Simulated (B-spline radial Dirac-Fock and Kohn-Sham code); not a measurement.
L-shell conversion coefficients of Bh against transition energy

Method: a Dirac-Hartree-Slater potential of the neutral atom with a Latter tail (no hole, which puts coefficients of high multipoles low close above an edge), finite nucleus with surface currents. Computed with a radial atomic solver. Subshells within 1 keV of threshold and pair formation are left out.

```tsv
energy (keV)	E2	E3	M2	M3	M4	M5
50	938	31900	4810	240000	6.73e+06	1.13e+08
51.5	814	27100	4200	200000	5.43e+06	9.08e+07
72	166	4300	930	25300	495000	7.18e+06
78.1	113	2760	650	15500	280000	3.87e+06
100	36.0	727	223	3630	51000	602000
193	1.95	23.8	15.2	103	738	5190
200	1.68	19.9	13.2	86.1	595	4060
219	1.15	12.7	9.36	54.9	346	2190
240	0.788	8.14	6.63	35.2	203	1190
312	0.279	2.36	2.54	10.4	47.0	220
325	0.239	1.96	2.20	8.70	37.8	171
489	0.0556	0.336	0.550	1.57	4.86	15.8
500	0.0517	0.307	0.511	1.44	4.38	14.0
632	0.0247	0.123	0.243	0.590	1.52	4.11
699	0.0183	0.0852	0.178	0.410	0.992	2.50
1000	0.00695	0.0255	0.0618	0.121	0.241	0.493
1010	0.00678	0.0248	0.0601	0.117	0.233	0.473
1800	0.00178	0.00489	0.0123	0.0205	0.0331	0.0530
1870	0.00164	0.00444	0.0111	0.0184	0.0294	0.0466
2000	0.00142	0.00376	0.00929	0.0153	0.0240	0.0373
```

Question: How fast do they fall between 1800 and 2000 keV?

Answer: As powers of the energy: E2 E^-2.14, E3 E^-2.50, M2 E^-2.64, M3 E^-2.80, M4 E^-3.04, M5 E^-3.34. Within one type (E or M) the higher multipoles fall faster.
